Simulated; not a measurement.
Species: Lr74+. Configuration: [Ar] 3d10 4s1. Method: non-relativistic Kohn-Sham, exchange-only B88, spin-polarised, spherical densities, point nucleus; open shells are filled with parallel spins first (spin-orbit coupling, left out, can overturn this in heavy ions); relativity is left out, which matters for an element this heavy; computed with a radial shooting solver on a logarithmic mesh with Libxc functionals.

Unscreened Slater integrals over Kohn-Sham orbitals (eV). They are taken over the spin-up orbitals.

integral,value
"F0(4s,4s)",88.177
"F0(4s,3d)",111.49
"G2(4s,3d)",10.070
"F0(4s,3p)",108.61
"G1(4s,3p)",11.473
"F0(4s,3s)",107.27
"G0(4s,3s)",8.6291
"F0(3d,3d)",206.27
"F2(3d,3d)",107.06
"F4(3d,3d)",69.354
"F0(3d,3p)",187.35
"F2(3d,3p)",89.250
"G1(3d,3p)",91.232
"G3(3d,3p)",62.080
"F0(3d,3s)",180.41
"G2(3d,3s)",63.835
"F0(3p,3p)",176.35
"F2(3p,3p)",88.909
"F0(3p,3s)",170.65
"G1(3p,3s)",108.38
"F0(3s,3s)",166.08

Timing: the calculation behind this took 0.12 s (wall time) on one thread (processor not recorded).
